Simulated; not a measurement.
The numbers below are computed, except where a source is named.
Correlation energies from several functionals, in hartree. Species: Lr3+ [Rn] 5f14; Mo [Kr] 4d5 5s1. Code: a radial shooting solver on a logarithmic mesh with Libxc functionals. Model: non-relativistic Kohn-Sham, r2SCAN, spin-polarised, spherical densities, point nucleus; meta-GGA in the generalised Kohn-Sham scheme. Every spin shell is full or empty, so the densities are truly spherical. Functionals are evaluated on that one density, not self-consistently.

functional     Lr3+       Mo
PW92        -10.981  -3.8160
VWN5        -11.024  -3.8336
Chachiyo    -10.872  -3.7600
PBE         -6.6229  -2.0834
PBEsol      -7.3640  -2.3706
AM05        -10.409  -3.5438
SCAN        -6.6754  -2.0859
r2SCAN      -6.6763  -2.1029
B95         -8.2990  -2.5049

Of two timed runs behind this, the shorter needed 0.21 s of wall time and the longer 0.36 s, on one thread (processor not recorded).
